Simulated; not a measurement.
cis-ReH(CO)4(PMe2Ph) (C₁₂H₁₂O₄PRe), 30 atoms. Hardware: 2 threads of AMD EPYC 7R13 on a shared host and a share (18 GiB) of an NVIDIA H100 80GB HBM3.

In the def2 sets Re takes a core potential; there is no spin–orbit coupling. Correlated methods freeze 21 core orbitals; core or outer-core shells of Re are correlated, in sets that lack core-valence functions. Single mean-field runs in def2-TZVP are fitted with def2-universal-jkfit.

(1) How many basis functions does each of these runs have, and roughly what does it cost? r2SCAN-D4/def2-TZVP, charge 0 singlet, energy, from earlier orbitals; PBE-D4/def2-SVP, charge 0 singlet, relaxation, 13 steps; MP2/def2-SVP, charge 0 singlet, energy, from earlier orbitals; RPA@PBE/def2-SVP, charge 0 singlet, energy, from earlier orbitals; PBE0-D4/def2-SVP, charge 0 singlet, energy, from earlier orbitals; PBE0-D4/def2-TZVP, charge 0 singlet, energy, from earlier orbitals; PBE-D4/def2-TZVP, charge 0 singlet, energy and forces, from earlier orbitals; BHLYP-D4/def2-TZVP, charge 0 singlet, energy, from earlier orbitals; PBE-D4/def2-SVP, charge 0 singlet, energy, from earlier orbitals.

Answers

(1) Other jobs shared the machine, so times can vary by a factor of up to 3.

```json
{"run": "PBE-D4/def2-SVP, charge 0 singlet, energy, from earlier orbitals", "functions": "334", "fitting or Cholesky vectors": "3668", "wall time": "5.5 s", "peak host memory (GiB)": "1"}
{"run": "BHLYP-D4/def2-TZVP, charge 0 singlet, energy, from earlier orbitals", "functions": "645", "fitting or Cholesky vectors": "1779", "wall time": "7.5 s", "peak host memory (GiB)": "1"}
{"run": "MP2/def2-SVP, charge 0 singlet, energy, from earlier orbitals", "functions": "334", "fitting or Cholesky vectors": "3362", "wall time": "7.5 s", "peak host memory (GiB)": "0.93"}
{"run": "PBE0-D4/def2-SVP, charge 0 singlet, energy, from earlier orbitals", "functions": "334", "fitting or Cholesky vectors": "3706", "wall time": "8.5 s", "peak host memory (GiB)": "1"}
{"run": "PBE0-D4/def2-TZVP, charge 0 singlet, energy, from earlier orbitals", "functions": "645", "fitting or Cholesky vectors": "1779", "wall time": "9 s", "peak host memory (GiB)": "1"}
{"run": "PBE-D4/def2-TZVP, charge 0 singlet, energy and forces, from earlier orbitals", "functions": "645", "fitting or Cholesky vectors": "1779", "wall time": "9 s", "peak host memory (GiB)": "1"}
{"run": "r2SCAN-D4/def2-TZVP, charge 0 singlet, energy, from earlier orbitals", "functions": "645", "fitting or Cholesky vectors": "1779", "wall time": "9.1 s", "peak host memory (GiB)": "1.1"}
{"run": "RPA@PBE/def2-SVP, charge 0 singlet, energy, from earlier orbitals", "functions": "334", "fitting or Cholesky vectors": "3362", "wall time": "15 s", "peak host memory (GiB)": "1.7"}
{"run": "PBE-D4/def2-SVP, charge 0 singlet, relaxation, 13 steps", "functions": "334", "fitting or Cholesky vectors": "3668", "wall time": "70 s", "peak host memory (GiB)": "1"}
```
